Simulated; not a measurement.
One change: `C=C[N]([GeH3])C(C)(C)C` becomes `C[N]([GeH3])C(C)(C)C`.

PBE0-D4/def2-TZVP geometries, multiplicity 1. Each molecule was computed in one conformer, which needn't be the lowest.

Scalar relativity is left out up to krypton.

```
                               property  `C=C[N]([GeH3])C(C)(C)C`
  HOMO–LUMO gap (B3LYP/def2-TZVPP) / eV                      5.83
     LUMO energy (PBE0/def2-TZVPP) / eV                      0.62
HOMO–LUMO gap (ωB97M-V/def2-TZVPP) / eV                     10.12
     HOMO energy (PBE0/def2-TZVPP) / eV                     -5.65
    HOMO–LUMO gap (PBE/def2-TZVPP) / eV                      4.25
  HOMO energy (ωB97M-V/def2-TZVPP) / eV                     -7.84
```

**Question.** Give the same properties after the change, and the shifts. (An estimate is asked.)

**Answer.** The program gave:
```
                               property  `C[N]([GeH3])C(C)(C)C`  shift
  HOMO–LUMO gap (B3LYP/def2-TZVPP) / eV                    6.38   0.55
     LUMO energy (PBE0/def2-TZVPP) / eV                    0.77   0.15
HOMO–LUMO gap (ωB97M-V/def2-TZVPP) / eV                   10.68   0.56
     HOMO energy (PBE0/def2-TZVPP) / eV                   -6.08  -0.43
    HOMO–LUMO gap (PBE/def2-TZVPP) / eV                    4.73   0.48
  HOMO energy (ωB97M-V/def2-TZVPP) / eV                   -8.38  -0.54
```

With PBE0 the HOMO falls by 0.43 eV and the LUMO rises by 0.15 eV, so the gap widens by about 0.58 eV. PBE moves the HOMO by -0.22 eV and ωB97M-V by -0.54 eV.

Positive LUMOs are unbound, so they and the gaps depend on the basis.

B3LYP here is the variant with VWN-RPA as its local correlation; programs differ in this.

Wall times of runs on species here (22 to 23 atoms): PBE0-D4/def2-TZVPP single point (2 runs), 9 to 19 s each; B97M-V/def2-TZVPP single point (2 runs), 11 to 30 s each; wB97M-V/def2-TZVPP single point (2 runs), 10 to 44 s each; PBE0-D4/def2-TZVP relaxation (2 runs), 46 to 63 s each. They ran on one NVIDIA H100 GPU, with 4 to 5 threads of AMD EPYC 7R13. The hosts and some GPUs were shared with other jobs. The program was a development build.
